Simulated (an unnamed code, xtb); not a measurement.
## Two structures of C3H3Li

We compare X, a singlet given by its coordinates, with Y, `[Li][C]#CC`, a singlet. Both are isolated molecules in the gas phase, relaxed with B3LYP-D3(BJ)/6-311G**.

X (Å):

```xyz
7

C     0.9179    0.7333   -2.2892
C     0.6307    0.1236   -1.2115
C    -0.1199   -0.5648   -0.3149
Li   -0.9750    0.0807   -2.3273
H     1.8243    1.2122   -2.6241
H     0.0118   -1.6376   -0.2060
H    -0.5497   -0.0522    0.5411
```

Close contacts (Å): C1–C2 1.27, C1–Li4 2.00, C2–C3 1.36, C2–Li4 1.96, C3–Li4 2.28, C1–H5 1.08, C3–H6 1.09, C3–H7 1.09.

Y (Å):

```xyz
7

C     0.6550    1.2481    0.7049
C     1.4445   -1.2254    0.0190
C     1.0153    0.1198    0.3918
Li    0.1050    2.9720    1.1832
H     1.1681   -1.4637   -1.0139
H     0.9887   -1.9856    0.6628
H     2.5313   -1.3375    0.1004
```

Problem. Estimate E(Y) − E(X) at the level CCSD(T)/def2-TZVPP.

Solution. Calculated at CCSD(T)/def2-TZVPP: E(Y) − E(X) = −0.151 eV, so structure Y lies lower.

The same difference at several levels:

| level | geometry | E(Y) − E(X) (eV) | departure from the last row (eV) | job, with rough time for the two |
| --- | --- | --- | --- | --- |
| B3LYP-D3(BJ)/6-311G** | B3LYP-D3(BJ)/6-311G** | +0.042 | +0.194 | optimisation, 16 s |
| HF/def2-TZVPP | B3LYP-D3(BJ)/6-311G** | −0.357 | −0.205 | part of the CCSD(T) run |
| MP2/def2-TZVPP | B3LYP-D3(BJ)/6-311G** | −0.174 | −0.023 | part of the CCSD(T) run |
| CCSD(T)/def2-TZVPP | B3LYP-D3(BJ)/6-311G** | −0.151 |  | single point, 34 s |

B3LYP-D3(BJ)/6-311G** puts the two in the other order. The largest departure from CCSD(T)/def2-TZVPP is that of HF/def2-TZVPP, 0.205 eV. Levels run at GFN2-xTB geometries aren't shown.

With harmonic frequencies from B3LYP-D3(BJ)/6-311G** (ideal gas, rigid rotor, one conformer each, 1000 K, 1 atm): on the last row, ΔE + ΔZPE = −0.122, ΔH = −0.129, ΔG = −0.145 eV.

The correlated steps freeze 3 core orbitals; the last core shell of Li is correlated, in a basis made for valence electrons. Codes used: unnamed code; the last row on 2 threads of Arm Neoverse V1 on a shared host.
